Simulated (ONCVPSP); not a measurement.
Pseudopotential generation for Pu (Z = 94): ONCV, revPBE, scalar-relativistic.

Input for ONCVPSP 4.0.1:

```
# ATOM AND REFERENCE CONFIGURATION
# atsym  z   nc   nv     iexc    psfile
  Pu 94.00   13    5  -102130      upf
#
#   n    l    f
    1    0    2.00
    2    0    2.00
    2    1    6.00
    3    0    2.00
    3    1    6.00
    3    2   10.00
    4    0    2.00
    4    1    6.00
    4    2   10.00
    4    3   14.00
    5    0    2.00
    5    1    6.00
    5    2   10.00
    5    3    6.00
    6    0    2.00
    6    1    6.00
    6    2    1.00
    7    0    1.00
#
# PSEUDOPOTENTIAL AND OPTIMIZATION
# lmax
    3
#
#   l,   rc,      ep,       ncon, nbas, qcut
    0    2.30    0.00    3    7    5.80
    1    2.25    0.00    5    9    6.30
    2    2.65    0.00    3    8    3.40
    3    1.80    0.00    4    8   11.00
#
# LOCAL POTENTIAL
# lloc, lpopt,  rc(5),   dvloc0
    4    5    1.60    6.00
#
# VANDERBILT-KLEINMAN-BYLANDER PROJECTORs
# l, nproj, debl
    0    2    3.20
    1    1    1.90
    2    2    2.10
    3    2    1.60
#
# MODEL CORE CHARGE
# icmod, fcfact, rcfact
    3    5.25    1.65
#
# LOG DERIVATIVE ANALYSIS
# epsh1, epsh2, depsh
   -3.00    5.00    0.02
#
# OUTPUT GRID
# rlmax, drl
    6.00    0.01
#
# TEST CONFIGURATIONS
# ncnf
    4
# nvcnf
#   n    l    f
    5
    5    3    6.00
    6    0    2.00
    6    1    6.00
    6    2    0.00
    7    0    2.00
#
    5
    5    3    6.00
    6    0    2.00
    6    1    6.00
    6    2    0.00
    7    0    1.00
#
    5
    5    3    6.00
    6    0    2.00
    6    1    6.00
    6    2    0.00
    7    0    0.00
#
    6
    5    3    6.00
    6    0    2.00
    6    1    6.00
    6    2    0.00
    7    0    0.00
    7    1    2.00
#
```

Command:

```bash
oncvpsp.x < Pu.dat > Pu.out
```

Resulting log (shortened: citation, most of the input echo, consistency checks and plot data are left out):

```
ONCVPSP  (Optimized Norm-Conservinng Vanderbilt PSeudopotential)
scalar-relativistic version 4.0.1

#   n    l    f        energy (Ha)
    1    0    2.00    -4.4985819E+03
    2    0    2.00    -8.4800808E+02
    2    1    6.00    -6.9835988E+02
    3    0    2.00    -2.1553579E+02
    3    1    6.00    -1.7424403E+02
    3    2   10.00    -1.3978949E+02
    4    0    2.00    -5.5561354E+01
    4    1    6.00    -4.2095817E+01
    4    2   10.00    -2.9010220E+01
    4    3   14.00    -1.5289030E+01
    5    0    2.00    -1.2381344E+01
    5    1    6.00    -8.1792216E+00
    5    2   10.00    -3.8780602E+00
    5    3    6.00    -5.5272190E-02
    6    0    2.00    -1.7818977E+00
    6    1    6.00    -8.0533541E-01
    6    2    1.00    -3.8798254E-02
    7    0    1.00    -1.3293895E-01

Reference configufation results
  iterations    37
  all-electron total energy (Ha)   -2.95715145D+04

Begin loop to  construct optimized pseudo wave functions
and semi-local pseudopoentials for all angular momenta

Calculating optimized projector #   1

 for l=   0

    Fraction of norm inside rc  0.959451
    Optimizing pswf for qcut=   5.80 a_B^-1,  ecut=  16.85 Ha
    Residual kinetic energy error=  4.76D-07 Ha

    Energy error per electron        Cutoff
         Ha          eV             Ha
         0.01000     0.27211        8.11
         0.00100     0.02721       10.86
         0.00010     0.00272       12.91
         0.00001     0.00027       14.58

Calculating optimized projector #   2

 for l=   0

    Fraction of norm inside rc  0.064326
    Optimizing pswf for qcut=   5.80 a_B^-1,  ecut=  16.85 Ha
    Residual kinetic energy error=  2.34D-07 Ha

    Energy error per electron        Cutoff
         Ha          eV             Ha
         0.01000     0.27211        5.92
         0.00100     0.02721        9.72
         0.00010     0.00272       12.35
         0.00001     0.00027       14.19

Calculating optimized projector #   1

 for l=   1

    Fraction of norm inside rc  0.803984
    Optimizing pswf for qcut=   6.30 a_B^-1,  ecut=  19.83 Ha
    Residual kinetic energy error=  6.96D-06 Ha

    Energy error per electron        Cutoff
         Ha          eV             Ha
         0.01000     0.27211       10.62
         0.00100     0.02721       14.32
         0.00010     0.00272       16.95
         0.00001     0.00027       20.11

   Wellstate for l =  2  n =  8
     eigenvalue =   2.0612
     asymptotic potential =   2.5612
     half-point radius =  4.4580

Calculating optimized projector #   1

 for l=   2

    Fraction of norm inside rc  0.301215
    Optimizing pswf for qcut=   3.39 a_B^-1,  ecut=   5.76 Ha
    Residual kinetic energy error=  9.81D-05 Ha

    Energy error per electron        Cutoff
         Ha          eV             Ha
         0.01000     0.27211        3.23
         0.00100     0.02721        4.61
         0.00010     0.00272        5.79
         0.00001     0.00027       14.95

Calculating optimized projector #   2

 for l=   2

    Fraction of norm inside rc  0.189753
    Optimizing pswf for qcut=   3.39 a_B^-1,  ecut=   5.76 Ha
    Residual kinetic energy error=  1.11D-03 Ha

    Energy error per electron        Cutoff
         Ha          eV             Ha
         0.01000     0.27211        4.95
         0.00100     0.02721        5.73
         0.00010     0.00272        7.84
         0.00001     0.00027       24.12

   Wellstate for l =  3  n =  7
     eigenvalue =   1.5447
     asymptotic potential =   2.0447
     half-point radius =  4.7279

Calculating optimized projector #   1

 for l=   3

    Fraction of norm inside rc  0.767498
    Optimizing pswf for qcut=  11.01 a_B^-1,  ecut=  60.62 Ha
    Residual kinetic energy error=  4.71D-06 Ha

    Energy error per electron        Cutoff
         Ha          eV             Ha
         0.01000     0.27211       34.22
         0.00100     0.02721       40.93
         0.00010     0.00272       46.14
         0.00001     0.00027       52.41

Calculating optimized projector #   2

 for l=   3

    Fraction of norm inside rc  0.078301
    Optimizing pswf for qcut=  11.01 a_B^-1,  ecut=  60.62 Ha
    Residual kinetic energy error=  2.65D-08 Ha

    Energy error per electron        Cutoff
         Ha          eV             Ha
         0.01000     0.27211       31.88
         0.00100     0.02721       39.89
         0.00010     0.00272       46.21
         0.00001     0.00027       51.45

Construct Vanderbilt / Kleinmman-Bylander projectors

B matrix Hermiticity error, ll=   0
   1   2    1.5458E-04

  Orthonormal projector coefficients  4.1989E+00  1.4849E+00

B matrix Hermiticity error, ll=   2
   1   2   -1.0871E-04

  Orthonormal projector coefficients  1.6414E+00  4.7578E-01

B matrix Hermiticity error, ll=   3
   1   2   -2.2558E-04

  Orthonormal projector coefficients -1.1105E+01 -3.5171E+00

Model core correction analysis
  based on d2Exc/dn_idn_j

d2excae - all-electron derivatives

   -1.416423D-02   -1.507229D-02   -1.191458D-02   -4.237449D-03
   -2.962429D-03
   -1.507206D-02   -2.251446D-02   -1.748170D-02   -3.141915D-03
   -1.123880D-03
   -1.191433D-02   -1.748167D-02   -1.960233D-02   -7.161584D-03
   -2.914113D-03
   -4.237113D-03   -3.141760D-03   -7.161227D-03   -1.726416D-02
   -2.021905D-02
   -2.961604D-03   -1.123439D-03   -2.912308D-03   -2.021859D-02
   -2.767646D-02

d2excps - pseudofunction derivatives with no core correction

   -2.632988D-02   -2.432938D-02   -1.563360D-02   -4.623719D-03
   -3.672331D-03
   -2.432914D-02   -2.662603D-02   -1.826152D-02   -3.479980D-03
   -1.568141D-03
   -1.563365D-02   -1.826147D-02   -2.024368D-02   -7.311980D-03
   -3.004440D-03
   -4.623402D-03   -3.479831D-03   -7.311627D-03   -1.726914D-02
   -2.025520D-02
   -3.671555D-03   -1.567371D-03   -3.002621D-03   -2.025473D-02
   -2.772550D-02

rms 2nd derivative error    3.834492E-03

rmatch, rhocmatch    1.1197    7.6008

Teter function model core charge with specified parameters

d2excps - pseudofunction derivatives with core correction

   -1.363651D-02   -1.299260D-02   -1.020934D-02   -4.021830D-03
   -2.952587D-03
   -1.299260D-02   -1.412639D-02   -1.189267D-02   -2.801644D-03
   -9.484375D-04
   -1.020925D-02   -1.189259D-02   -1.488942D-02   -6.458654D-03
   -2.852880D-03
   -4.021555D-03   -2.801505D-03   -6.458306D-03   -1.686884D-02
   -2.006500D-02
   -2.951793D-03   -9.480144D-04   -2.851121D-03   -2.006455D-02
   -2.747657D-02

rms 2nd derivative error    2.618512E-03

Pseudoatom total energy  -71.895957

Diagnostic tests using Vanderbilt-Kleinman-Bylander pseudopotentials
  1 or more projectors used as specified by nproj input data

   l    rcore       rmatch      e in        delta e   norm test  slope test

   0   2.3091934   2.3793055  -1.7818977   0.0000036   1.0001174   1.0001106
   0   2.3091934   2.3793055  -0.1329390   0.0000024   1.0000406   1.0000215

   1   2.2545942   2.3230486  -0.8053354  -0.0000023   0.9999972   1.0000040

   2   2.6657035   2.7466401  -0.0387983  -0.0000061   0.9999833   0.9995014
   2   2.6657035   2.7466401   2.0612017   0.0000882   1.0001823   1.0001823

   3   1.8069374   1.8617999  -0.0552722   0.0000011   1.0001761   1.0001700
   3   1.8069374   1.8617999   1.5447278   0.0000310   1.0003297   1.0003297

 Testing for bound ghosts
   n   l    E NL Schr. Eq   E Basis Diag.   E Cutoff

   1   0       -1.781894       -1.781838     35.79
   2   0       -0.132937       -0.108265     35.79

   2   1       -0.805338       -0.805315     59.68

   3   2       -0.038804       -0.029565     48.32

   4   3       -0.055271       -0.053063    119.12

 Testing for highly-localized positive-energy ghosts
       l    <radius>/rc     E Basis Diag.   E Cutoff

Test configuration 0

   n   l     f        eae           eps        diff
   1   0  2.0000-4498.58193044
   2   0  2.0000 -848.00808029
   2   1  6.0000 -698.35987630
   3   0  2.0000 -215.53579350
   3   1  6.0000 -174.24403020
   3   2 10.0000 -139.78948965
   4   0  2.0000  -55.56135440
   4   1  6.0000  -42.09581707
   4   2 10.0000  -29.01021988
   4   3 14.0000  -15.28902971
   5   0  2.0000  -12.38134427
   5   1  6.0000   -8.17922164
   5   2 10.0000   -3.87806021
   5   3  6.0000   -0.05527219   -0.05527106    1.13D-06
   6   0  2.0000   -1.78189773   -1.78189416    3.57D-06
   6   1  6.0000   -0.80533541   -0.80533771   -2.31D-06
   6   2  1.0000   -0.03879825   -0.03880437   -6.12D-06
   7   0  1.0000   -0.13293895   -0.13293660    2.36D-06

    Total energies and differences
      AE_ref= -2.95715145D+04  AE_tst= -2.95715145D+04  dif=  0.00D+00
      PS_ref= -7.18959565D+01  PS_tst= -7.18959565D+01  dif=  6.83D-11
      PSP excitation error= -6.83D-11

Test configuration 1

   n   l     f        eae           eps        diff
   1   0  2.0000-4498.59525846
   2   0  2.0000 -848.02260989
   2   1  6.0000 -698.37442564
   3   0  2.0000 -215.54971587
   3   1  6.0000 -174.25794700
   3   2 10.0000 -139.80354009
   4   0  2.0000  -55.57529528
   4   1  6.0000  -42.10979775
   4   2 10.0000  -29.02424258
   4   3 14.0000  -15.30298123
   5   0  2.0000  -12.39563192
   5   1  6.0000   -8.19379681
   5   2 10.0000   -3.89345308
   5   3  6.0000   -0.07141986   -0.07119731    2.23D-04
   6   0  2.0000   -1.80014658   -1.79952523    6.21D-04
   6   1  6.0000   -0.82168574   -0.82275893   -1.07D-03
   7   0  2.0000   -0.13916203   -0.13915406    7.97D-06

    Total energies and differences
      AE_ref= -2.95715145D+04  AE_tst= -2.95716078D+04  dif= -9.33D-02
      PS_ref= -7.18959565D+01  PS_tst= -7.19892514D+01  dif= -9.33D-02
      PSP excitation error= -2.17D-05

Test configuration 2

   n   l     f        eae           eps        diff
   1   0  2.0000-4498.81997461
   2   0  2.0000 -848.24623532
   2   1  6.0000 -698.59809462
   3   0  2.0000 -215.77234344
   3   1  6.0000 -174.48057442
   3   2 10.0000 -140.02620193
   4   0  2.0000  -55.79807277
   4   1  6.0000  -42.33259687
   4   2 10.0000  -29.24703017
   4   3 14.0000  -15.52566412
   5   0  2.0000  -12.61849066
   5   1  6.0000   -8.41690188
   5   2 10.0000   -4.11708422
   5   3  6.0000   -0.29603980   -0.29596090    7.89D-05
   6   0  2.0000   -2.02726018   -2.02626845    9.92D-04
   6   1  6.0000   -1.04921353   -1.05005461   -8.41D-04
   7   0  1.0000   -0.32318273   -0.32332158   -1.39D-04

    Total energies and differences
      AE_ref= -2.95715145D+04  AE_tst= -2.95713788D+04  dif=  1.36D-01
      PS_ref= -7.18959565D+01  PS_tst= -7.17600410D+01  dif=  1.36D-01
      PSP excitation error= -2.06D-04

Test configuration 3

psatom: WARNING lschvkbb convergence error n,l,iter=   4   3   3
ea(ii),et,emin,emax -5.527106E-02 -6.079817E-02 -6.079817E-02 -6.079817E-02
run_config: WARNING for fully non-local PS atom, stg. 1
 WARNING no output for configuration 4

Test configuration 4

psatom: WARNING lschvkbb convergence error n,l,iter=   4   3   3
ea(ii),et,emin,emax -5.527106E-02 -6.079817E-02 -6.079817E-02 -6.079817E-02
run_config: WARNING for fully non-local PS atom, stg. 1
 WARNING no output for configuration 5
```

The run took about 6.2 s on one core of a shared server CPU.
